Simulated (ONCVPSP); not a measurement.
Cutoff test, Ag (Z = 47), ONCV

silver, optimised norm-conserving Vanderbilt (ONCV), made with ONCVPSP 4.0.1 (PBE, scalar-relativistic). Core [Kr], reference 4d10 5s0.75 5p0.25. Waves: 5s: rc 2.45 bohr, ncon 5, nbas 8, qcut 2.9 1/bohr, 1 projector; 5p: rc 3.55 bohr, ncon 5, nbas 9, qcut 2.8 1/bohr, 3 projectors, debl 0.6 Ha; 4d: rc 1.20 bohr, ncon 4, nbas 7, qcut 6.9 1/bohr, 3 projectors, debl 1.7 Ha. Local part: polynomial inside 0.90 bohr (lpopt 5, dvloc0 1 Ha). Core correction: Teter function, parameters optimised by the program.

Question: For each optimised wave give the share of its norm inside rc, the residual kinetic energy above qcut (Ha) and the cutoffs (Ha) for errors of 10, 1, 0.1 and 0.01 mHa per electron.

Answer:

```
         wave  norm inside rc  residual KE  10 mHa  1 mHa  0.1 mHa  0.01 mHa
           5s           0.329      8.8e-04     2.5    4.1     10.3      21.3
           5p           0.265      2.5e-05     0.5    1.0      3.2       7.5
p projector 2           0.340      2.8e-04     2.0    3.2      6.7      15.1
p projector 3           0.245      9.6e-04     2.9    4.0      8.9      24.8
           4d           0.446      1.4e-02    25.0   84.9    115.2     132.7
d projector 2           0.133      1.0e-02    23.8   31.5     84.8     157.2
d projector 3           0.072      1.4e-02    24.8   34.2     95.6     124.0
```

The occupied waves need 85 Ha and 115 Ha for 1 and 0.1 mHa. Note: ghosts flagged at negative energy: s at -360.0 eV, p at -74.1 eV, d at -88.0 eV; GHOST(+) flagged for s at 10.0 eV. A true bound ghost makes a file unfit for plane-wave use. 2 of 4 tests not solved or not reliable.

The ONCVPSP run behind this took 7.8 s (wall time) on one thread (processor not recorded).
